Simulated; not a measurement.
The numbers below are computed, except where a source is named.
Task: Isoelectronic series with 50 electrons, each ion in its NIST ground configuration. Level of theory: scalar-relativistic Kohn-Sham, LDA (Slater exchange, Perdew-Wang correlation), spin-polarised, spherical densities, point nucleus; open shells are filled with parallel spins first (spin-orbit coupling, left out, can overturn this in heavy ions) (a radial shooting solver on a logarithmic mesh with Libxc functionals). Total energies (hartree) and orbital eigenvalues (hartree):

ion        configuration  E (hartree)    4d down      4d up    4p down
Sn     [Kr] 4d10 5s2 5p2  -6171.88575   -0.94369   -0.95021   -3.28499
Ce8+   [Kr] 4d10 5s2 5p2   -8838.3001   -8.10189   -8.12149  -11.82428
W24+       [Kr] 4d10 4f4  -15885.5464  -33.58626  -33.80493  -40.63374
Pb32+      [Kr] 4d10 4f4  -20342.2269  -53.21102  -53.47000  -62.43321
Th40+      [Kr] 4d10 4f4  -25494.4799  -77.03944  -77.33760  -88.88079
Cf48+      [Kr] 4d10 4f4  -31426.9878  -105.0943  -105.4315  -120.1271

Estimate the row of Dy16+ ([Kr] 4d10 4f4).

Result: E (hartree) -12064.4318; 4d down -18.18671; 4d up -18.36137; 4p down -23.40107.

Time and hardware: 7 timed runs behind this took 0.16 to 0.24 s of wall time each (median 0.2 s), on one thread (processor not recorded).
